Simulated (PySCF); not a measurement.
C₃H₇O (SMILES C[C](C)O), doublet, at a GFN2-xTB geometry.

The PySCF input:
```python
from pyscf import gto, scf

mol = gto.M(
    atom='''
C     1.308612   -0.668082    0.052672
C    -0.002269   -0.005917   -0.173843
C    -1.270293   -0.627103    0.294917
O     0.060232    1.371573   -0.290969
H     1.538362   -0.772410    1.120951
H     1.312213   -1.666400   -0.383086
H     2.095429   -0.073487   -0.403560
H    -2.131528   -0.199102   -0.221686
H    -1.429941   -0.487379    1.374245
H    -1.249572   -1.697379    0.103190
H    -0.833119    1.730179   -0.304772
''',
    basis='6-311g**',
    charge=0,
    spin=1,
    verbose=4,
)

mf = scf.UHF(mol)
mf = mf.density_fit(auxbasis='def2-universal-jkfit')
mf.kernel()
mf.analyze()
```

What does this run give for the HOMO energy, number of basis functions, dipole moment, nuclear repulsion energy, <S^2>, total energy?


| Property | Value |
|---|---|
| HOMO energy | -8.08 eV |
| number of basis functions | 114 |
| dipole moment | 1.68 D |
| nuclear repulsion energy | 125.8715 Eh |
| <S^2> | 0.763 |
| total energy | -192.5488 Eh |

These values belong to the state on which the SCF converged, which isn't shown to be the lowest.
